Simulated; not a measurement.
`OCO[SiH2][SiH3]`. Total charge 0; spin multiplicity 1.

Cartesian coordinates in Å:
```
O 0.080 -2.468 -1.580
C -0.419 -1.288 -1.065
O -0.091 -1.180 0.297
Si -0.339 0.170 1.215
Si 0.873 2.024 0.433
H -0.326 -3.200 -1.105
H 0.047 -0.483 -1.645
H -1.513 -1.227 -1.173
H -1.790 0.525 1.236
H 0.084 -0.196 2.589
H 0.466 2.377 -0.956
H 2.335 1.754 0.442
H 0.592 3.192 1.312
```

**Question.** List the harmonic frequencies (cm⁻¹, unscaled) at PBE0-D4/def2-TZVP. (Estimate.)

**Answer.** Computed: 15i, 57, 91, 139, 200, 329, 353, 400, 474, 513, 607, 746, 818, 841, 899, 934, 934, 945, 1060, 1121, 1155, 1270, 1395, 1452, 1530, 2178, 2210, 2217, 2227, 2238, 2979, 3058, 3849.

Wall-clock times of runs on this molecule (13 atoms): PBE0-D4/def2-TZVP relaxation, 62 s; PBE0-D4/def2-TZVP vibrational analysis, 3.8 min. They ran on 4 threads of Arm Neoverse V1. The hosts were shared, and the program was a development build.
